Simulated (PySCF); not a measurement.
Electronic absorption of CH6FNSi

Compound: CH6FNSi.
SMILES: `N([SiH2]F)C`

Method used: TDDFT CAM-B3LYP/def2-SVPD, vertical, gas phase, core orbitals frozen in the response in PySCF 2.14.0, density-fitted response routines. Geometry: PBE0-D3(BJ)/def2-SVP, one conformer, isolated molecule. Torsions of this conformer, `[CH3:1][NH:2][SiH2:3][F:4]`: C1–N2–Si3–F4 180°.

```csv
state,λ (nm),E (eV),f,|μ| (D),"main configurations (H = HOMO, L = LUMO)"
S1,213.2,5.82,0.0003,0.12,H→L (94%)
S2,191.8,6.46,0.0000,0.01,"H→L+1 (83%), H→L+2 (13%)"
S3,168.0,7.38,0.055,1.40,"H→L+2 (73%), H→L+4 (10%), H→L+1 (10%)"
S4,163.1,7.60,0.0007,0.16,H→L+4 (77%)
S5,156.1,7.94,0.0001,0.06,H→L+3 (86%)
S6,148.5,8.35,0.0026,0.29,"H-1→L (73%), H-1→L+1 (11%)"
S7,145.1,8.54,0.109,1.83,"H→L+6 (74%), H→L+5 (20%)"
S8,141.6,8.76,0.021,0.80,"H→L+5 (62%), H→L+6 (17%)"
S9,136.7,9.07,0.011,0.58,H→L+7 (90%)
S10,134.7,9.20,0.026,0.87,H-2→L (89%)
```

Triplets (Tamm–Dancoff): T1 5.63 eV, H→L (89%); T2 6.25 eV, H→L+1 (73%), H→L+2 (20%); T3 7.03 eV, H→L+2 (57%), H→L+1 (17%), H→L+4 (11%); T4 7.37 eV, H→L+4 (70%), H-1→L (9%).

The lowest singlet comes at 213 nm (561 kJ/mol) in the ultraviolet; it is dark (f under 0.0005); its leading configuration is HOMO→LUMO (94%). The strongest level in the table is S7 at 8.54 eV (145 nm, f = 0.109). Löwdin shares by element: HOMO nitrogen 56%, carbon 11%, silicon 11%, hydrogen 5% or more (atoms not listed hold the other 17%); LUMO silicon 22%, hydrogen 21% or more, carbon 20% (atoms not listed hold the other 36%). Of the 10 states listed, 5 reach f = 0.01 and 3 stay under 0.0005. The oscillator strengths of these states sum to 0.227; summed over the whole spectrum of an exact calculation they would give the number of electrons, 42 (Thomas–Reiche–Kuhn). The listed states span 3.38 eV, and the widest gap between neighbours is 0.92 eV (S2 to S3). All these states lie below the vertical ionisation energy of 9.31 eV (ΔSCF). Only the lowest 10 singlets were computed, as vertical energies without vibronic structure.

Run time: the TDDFT CAM-B3LYP/def2-SVPD run behind this (10 atoms in its input) needed 18 s on one thread (processor not recorded).
